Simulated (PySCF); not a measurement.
Ga2(mu-H)2(F)4 (F₄Ga₂H₂), SMILES [GaH]([F])[F].[F][GaH][F] (of the two monomers; the molecule is their bridged dimer), neutral, multiplicity 1. Atoms are numbered in the order given.

```xyz
8

Ga    -0.4206     1.4245     0.0000
Ga     0.4206    -1.4245     0.0000
H     -1.8897     1.8714     0.0000
F      1.0248     2.3972     0.0000
F      0.0000     0.0000     1.2255
H      1.8897    -1.8714     0.0000
F      0.0000     0.0000    -1.2255
F     -1.0248    -2.3972     0.0000
```
Charge 0, spin multiplicity 1.

Geometry: PBE0-D3(BJ)/def2-SVP. The isomer is the one that the SMILES or the coordinates give; other isomers of the formula were not compared.

Computed with B3LYP/def2-TZVP (PySCF).

Symmetry labels are those of the subgroup C2h that the program uses (full group C2h).

**Question.** List the valence orbital energies around the gap with their symmetry. (An estimate is asked for; the answer gives what the named calculation found.)

**Answer.** 
| orbital | symmetry | energy (eV) |
|---|---|---|
| HOMO−7 | Au | -12.05 |
| HOMO−6 | Bu | -11.96 |
| HOMO−5 | Ag | -11.13 |
| HOMO−4 | Au | -10.91 |
| HOMO−3 | Bu | -10.91 |
| HOMO−2 | Bg | -10.77 |
| HOMO−1 | Ag | -10.43 |
| HOMO | Bu | -10.07 |
| LUMO | Ag | -1.12 |
| LUMO+1 | Au | -0.93 |
| LUMO+2 | Bu | -0.26 |
| LUMO+3 | Bg | 0.18 |
